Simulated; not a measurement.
Tm V, configuration [Kr] 4d10 4f11 5s1 5p6 5f1 (not the ground configuration). All-electron calculation, scalar-relativistic Kohn-Sham, BLYP, spin-polarised, spherical densities, finite nucleus; open shells are filled with parallel spins first (spin-orbit coupling, left out, can overturn this in heavy ions); Fermi nuclear charge, rms radius 5.2256 fm. Program: a radial shooting solver on a logarithmic mesh with Libxc functionals.

Normalised radial functions P(r) = r R(r), r in bohr:

```
   r/bohr * 5p down, o 4f up (the largest magnitude, 1.21, reaches the edge; | marks zero, & curves that meet)
 0.001816                             &
 0.002114                             &
 0.002461                             &
 0.002865                             &
 0.003336                             &
 0.003883                             &
 0.004521                             &
 0.005263                             &
 0.006127                             o*
 0.007132                             o*
  0.00837                             o*
 0.009744                             o*
  0.01134                             o *
  0.01321                             o *
  0.01537                             o *
   0.0179                             o  *
  0.02083                             o   *
  0.02426                             o   *
  0.02824                             o    *
  0.03287                             o    *
  0.03827                             o    *
  0.04455                             o     *
  0.05186                             o    *
  0.06038                             |o  *
  0.07029                             |o *
  0.08183                             |*o
  0.09526                           * | o
   0.1109                         *   |  o
   0.1291                       *     |    o
   0.1503                     *       |      o
    0.175                     *       |         o
   0.2037                       *     |            o
   0.2371                           * |               o
   0.2761                             |  *               o
   0.3214                             |       *              o
   0.3741                             |          *             o
   0.4356                             |           *              o
   0.5071                             |        *                 o
   0.5903                             |  *                      o
   0.6872                         *   |                       o
      0.8                 *           |                    o
   0.9314           *                 |                 o
    1.093       *                     |             o
    1.272       *                     |          o
    1.481         *                   |       o
    1.724             *               |    o
    2.007                  *          |  o
    2.337                      *      | o
    2.721                         *   |o
    3.167                           * o
    3.687                            *o
    4.293                             &
    4.997                             &
    5.818                             &
    6.773                             &
    7.884                             &
    9.179                             &
    10.69                             &
```

5p down: eigenvalue -78.789 eV, 3 radial nodes at r = 0.0862, 0.252, 0.630 bohr, <r> = 1.34 bohr, 90 % of the charge inside 1.94 bohr. 4f up: eigenvalue -67.403 eV, 0 radial nodes, <r> = 0.699 bohr, 90 % of the charge inside 1.17 bohr.

Timing: the calculation behind this took 0.28 s of wall time on one thread (processor not recorded).
